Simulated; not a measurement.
Reactions of C3H8AlF (`CC[CH](F)[AlH2]`).

Gas-phase electronic energies from the program, PBE0-D4/def2-TZVP geometries. CCSD(T)/CBS adds triple-zeta CCSD(T) − MP2 to the extrapolated MP2 energy (def2 sets, frozen cores). For Ge outer-core shells are correlated without core-valence functions, which leaves a few kJ/mol of doubt a bond. Scalar relativity is left out up to krypton. One conformer a species, not always the lowest.

Question: Order these by ΔE at CCSD(T)/CBS, lowest first. (Best estimate.)
A. `CC[CH](F)[AlH2]` + `O=C[SiH2][SiH3]` → `O=C[SiH2][SiH2][AlH2]` + `CCCF`
B. `CC[CH](F)[AlH2]` + `B[CH2][GeH3]` → `B[CH](C)[GeH3]` + `C[CH](F)[AlH2]`
C. `CC[CH](F)[AlH2]` + `OC(F)F` → `O[C](F)(F)[AlH2]` + `CCCF`
D. `CC[CH](F)[AlH2]` + `BBO` → `BB[O][AlH2]` + `CCCF`
E. `CC[CH](F)[AlH2]` + `CCC(=O)O` → `CCOC(=O)CC` + `F[CH2][AlH2]`
F. `CC[CH](F)[AlH2]` + `NB(O)F` → `OB(F)[NH][AlH2]` + `CCCF`
G. `CC[CH](F)[AlH2]` + `[SiH3]S` → `[AlH2][S][SiH3]` + `CCCF`
H. `CC[CH](F)[AlH2]` + `[CH3][AlH][SiH2]C` → `C[SiH2][AlH][AlH2]` + `CCC(C)F`

Answer: D (-1.79 eV), G (-1.68 eV), F (-1.43 eV), A (-0.51 eV), H (-0.17 eV), C (-0.04 eV), B (+0.11 eV), E (+0.42 eV).

Largest T1 diagnostic: 0.016, for `O=C[SiH2][SiH2][AlH2]`.

Wall times of runs on species here: PBE0-D4/def2-TZVP vibrational analysis (17 runs), 28 s to 3.2 min each. They ran on 2 to 4 threads of various Arm Neoverse and Intel Xeon processors (where recorded). Some shared hosts; development build.
